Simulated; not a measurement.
The americium ion Am94+, 1s1. All-electron calculation, non-relativistic Kohn-Sham, PBE, spin-polarised, spherical densities, point nucleus. Program: a radial shooting solver on a logarithmic mesh with Libxc functionals. Every spin shell is full or empty, so the densities are truly spherical. Functionals are evaluated on that one density, not self-consistently. Rank these exchange functionals by their error against the exact value of the orbitals, and give that value: LDA, PBEsol, revPBE, RPBE, WC, AM05, revTPSS, r2SCAN, Tao-Mo, TASK, MVS.

Answer. Exact: -29.6812 hartree. From best to worst, with 100 (|E| - |E exact|)/|E exact| (equal figures are ties): revTPSS 0.00, TASK 0.00, r2SCAN 0.00, MVS 0.00, Tao-Mo 0.00, RPBE -0.41, revPBE -0.63, WC -4.04, PBEsol -6.33, AM05 -11.02, LDA -14.23.

The run behind this took 0.05 s (wall time) on one thread (processor not recorded).
